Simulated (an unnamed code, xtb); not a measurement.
# Relative energy of two structures of CH4Na2Si

Structure a: `C[SiH]([Na])[Na]`, a singlet. Structure b: a singlet given by its coordinates. Both are isolated molecules in the gas phase, relaxed with PBE0-D3(BJ)/def2-SVP.

a (Å):

```yaml
atoms:
  - { symbol: C, position_ang: [0.3014, -2.0586, -0.1848] }
  - { symbol: Na, position_ang: [-1.4172, 1.4077, -0.9419] }
  - { symbol: Na, position_ang: [-3.4771, -2.6397, 0.7777] }
  - { symbol: Si, position_ang: [-1.4545, -1.3466, -0.6125] }
  - { symbol: H, position_ang: [0.3181, -3.1591, -0.2441] }
  - { symbol: H, position_ang: [0.5971, -1.7744, 0.8379] }
  - { symbol: H, position_ang: [1.0724, -1.6775, -0.8740] }
  - { symbol: H, position_ang: [-1.6561, -1.8516, -2.0423] }
```

b (Å):

```xyz
8

C    -1.5182   -1.3359    0.9106
Na   -1.5036   -3.3216   -0.7661
Na    0.1122   -1.2068   -2.5417
Si   -1.6520   -0.2132   -0.4517
H    -2.2222   -1.3978    1.7521
H    -0.5673   -1.8590    1.1152
H    -3.0072    0.4504   -0.2360
H    -0.1570   -3.2487   -2.3347
```

Close contacts (Å): C1–Na2 2.60, C1–Si4 1.77, Na2–Na3 3.20, Na2–Si4 3.13, Na3–Si4 2.91, C1–H5 1.10, C1–H6 1.10, Na2–H8 2.07, Na3–H8 2.07, Si4–H7 1.52.

Energies in hartree; the thermal terms are from PBE0-D3(BJ)/def2-SVP harmonic frequencies (ideal gas, rigid rotor, one conformer each, 298.15 K, 1 atm) and include the zero-point energy:

|  | a | b |
| --- | --- | --- |
| E, CCSD(T)/def2-TZVP | −653.531549 | −653.522511 |
| zero-point energy | 0.044612 | 0.037962 |
| H(298 K) − E | 0.053114 | 0.046378 |
| G(298 K) − E | 0.011632 | 0.006098 |

Task: Work out ΔE, ΔE₀, ΔH and ΔG for a → b in kJ/mol (1 Eh = 2625.50 kJ/mol) and the equilibrium ratio [b]/[a].

Result: 1. ΔE = −653.522511 − (−653.531549) = +0.009038 Eh = +23.73 kJ/mol.
2. ΔE₀ = ΔE + ΔZPE = +0.009038 + (−0.006650) Eh = +6.27 kJ/mol.
3. ΔH = ΔE + (−0.006736) Eh = +6.04 kJ/mol.
4. ΔG = ΔE + (−0.005534) Eh = +9.20 kJ/mol, so ΔS = (ΔH − ΔG)/T = −10.6 J/(mol K).
5. kT = 0.9442 mEh, so K = [b]/[a] = exp(−ΔG/kT) = exp(−3.71) ≈ 0.024.

Structure a is favoured at this temperature. An error of 4 kJ/mol in ΔG would change K by a factor of 5. Mirror images and further conformers aren't counted.

Other levels gave ΔE = +49.0 (PBE0-D3(BJ)/def2-SVP); +11.5 (HF/def2-TZVP); +30.0 (MP2/def2-TZVP) kJ/mol. The correlated steps freeze 8 core orbitals; the last core shell of Na is correlated, in a basis made for valence electrons. Programs: unnamed code.

The unnamed code was a development build.
